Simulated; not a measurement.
Kohn–Sham single points on CH2BNO, SMILES `OC1=NB1`.

```yaml
crystal:
  periodic: [false, false, false]
  atoms:
    - {symbol: O, position_ang: [0.725679, 0.550863, -1.320143]}
    - {symbol: C, position_ang: [0.163553, 0.142348, -0.212969]}
    - {symbol: N, position_ang: [-0.597438, -0.876246, 0.063906]}
    - {symbol: B, position_ang: [-0.288566, -0.005952, 1.150646]}
    - {symbol: H, position_ang: [0.489615, -0.068495, -2.030147]}
    - {symbol: H, position_ang: [-0.450643, 0.193482, 2.302407]}
basis:
  gaussian: {orbitals: def2-TZVPP}
hamiltonian: {xc: pbe0, dispersion: d4}
output: {orbitals: {seedname: orbitals}}
```

```sh
$ dft run in.yaml --threads 2 --pin off --events-out ev --progress --plain --max-ram 4352MiB
```

Shortened log:

```
Functional definition: PBE0
773 factors; their error is unknown
mean field evaluation 1: about -5272.3305 eV, gradient 5.3e1 eV
mean field evaluation 2: about -5268.0927 eV, gradient 6.7e1 eV
mean field evaluation 4: about -5277.6229 eV, gradient 4.5e0 eV
mean field evaluation 8: about -5277.6553 eV, gradient 2.0e-1 eV
mean field evaluation 16: about -5277.6641 eV, gradient 3.7e-5 eV
mean field -5277.66409247 eV, -193.9505780691 hartree, gradient 3.7e-5 eV, S^2 0.000000; 0 other end points of the search recorded, 0 dependent functions left out
reference -5277.66411977 eV, -193.9505790722 hartree; 14, 14 occupied and 138, 138 virtual orbitals, 773 factors
Total energy: -5277.73329525 eV, -193.9531212241 hartree
```

It took 1.2 s on 2 threads of an Arm Neoverse V2 on a shared host, with 0.23 GiB of host memory at the peak.

With the line `hamiltonian: {xc: {name: wB97X-V}}` (abridged; 3.7 s):

```
Functional definition: wB97X-V
mean field evaluation 16: about -5282.1113 eV, gradient 2.0e-5 eV
mean field -5282.11130513 eV, -194.1140101198 hartree, gradient 2.0e-5 eV, S^2 0.000000
Total energy: -5282.11130334 eV, -194.1140100542 hartree
```

Changing it to `hamiltonian: {xc: {name: revPBE}, dispersion: d4}` (abridged; 1 s):

```
Functional definition: revPBE
mean field evaluation 16: about -5282.3092 eV, gradient 2.2e-4 eV
mean field -5282.30919532 eV, -194.1212824501 hartree, gradient 2.7e-5 eV, S^2 0.000000
Total energy: -5282.61394634 eV, -194.1324818437 hartree
```

The same input with `hamiltonian: {xc: r2scan, dispersion: d4}` and forces (abridged; 2.3 s):

```
Functional definition: r2SCAN
mean field evaluation 16: about -5280.8511 eV, gradient 1.3e-4 eV
mean field -5280.85106534 eV, -194.0676971620 hartree, gradient 2.7e-5 eV, S^2 0.000000
Total energy: -5280.87052233 eV, -194.0684121929 hartree
Atom 0 force     0.158088     0.150071    -0.218338 eV/Å
Atom 1 force     0.066352     0.169652     0.187601 eV/Å
Atom 2 force    -0.226277    -0.361158    -0.070212 eV/Å
Atom 3 force     0.030293     0.122109     0.202771 eV/Å
Atom 4 force    -0.026025    -0.061262    -0.060360 eV/Å
Atom 5 force    -0.002431    -0.019411    -0.041462 eV/Å
Dipole moment:     0.111022     0.095129    -0.180618 e Å
```

Changing it to `hamiltonian: {xc: {name: r2SCAN0}, dispersion: d4}` (abridged; 2.1 s):

```
Functional definition: r2SCAN0
mean field evaluation 16: about -5280.1149 eV, gradient 3.9e-5 eV
mean field -5280.11491798 eV, -194.0406442452 hartree, gradient 3.9e-5 eV, S^2 0.000000
Total energy: -5280.13744459 eV, -194.0414720830 hartree
```

The same input with `hamiltonian: {xc: hse06, dispersion: d4}` (abridged; 1.4 s):

```
Functional definition: HSE06
mean field evaluation 16: about -5277.3990 eV, gradient 4.2e-5 eV
mean field -5277.39895495 eV, -193.9408344449 hartree, gradient 4.2e-5 eV, S^2 0.000000
Total energy: -5277.46254651 eV, -193.9431713917 hartree
```

HSE06 is the plane-wave form, built on full-range PBE exchange.
